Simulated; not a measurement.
Species: Cm79+. Configuration: [Ne] 3s2 3p5 (the NIST ground configuration).

Calculated with a radial shooting solver on a logarithmic mesh with Libxc functionals: Dirac Kohn-Sham, HCTH/407, spin-unpolarised, spherical densities, finite nucleus; open shells fill j = l - 1/2 first; Fermi nuclear charge, rms radius 5.8153 fm.

Energy parts (eV):
part                       energy
total                  -632957.25
kinetic                 838562.89
electron-nucleus      -1518703.95
Hartree                  54020.76
exchange-correlation     -6836.96

Orbitals (lengths in bohr, moments of r in powers of bohr; r(max) is where P^2 peaks; r(90%) holds 90 % of the orbital's charge):
orbital  occ.  eigenvalue (eV)    r(max)  <1/r>  r(90%)      <r^2>  small-component weight
1s1/2       2        -135638.8  0.007515  132.3  0.0238  0.0002319                1.41e-01
2s1/2       2        -31455.75   0.04530  34.11  0.0832   0.003331                3.39e-02
2p1/2       2        -30734.70   0.03188  34.05  0.0717   0.002265                3.40e-02
2p3/2       4        -25915.03   0.04121  24.18  0.0855   0.003374                2.85e-02
3s1/2       2        -12442.36    0.1240  13.20   0.191    0.01950                1.32e-02
3p1/2       2        -12167.59    0.1139  13.12   0.182    0.01716                1.31e-02
3p3/2       3        -10872.04    0.1304  10.41   0.204    0.02176                1.16e-02

The highest occupied level is 3p3/2 at -10872.0 eV. For comparison, the ionisation energy in NIST's Atomic Spectra Database is 10920 eV (theoretical). In exact Kohn-Sham theory the highest level is minus the ionisation energy, but local and semilocal functionals leave it too shallow, through self-interaction and a potential that decays too fast; potentials with the right tail come closer. Summed over all electrons, <r^2> = 0.1638 bohr^2, which gives a Langevin (diamagnetic) susceptibility term of -0.13 x 10^-6 cm^3/mol.

Beside tabulated values, note that spin-unpolarised runs miss the spin-polarisation part of the exchange energy of open shells.

Run time: the run behind this needed 0.06 s (wall time) on one thread (processor not recorded).
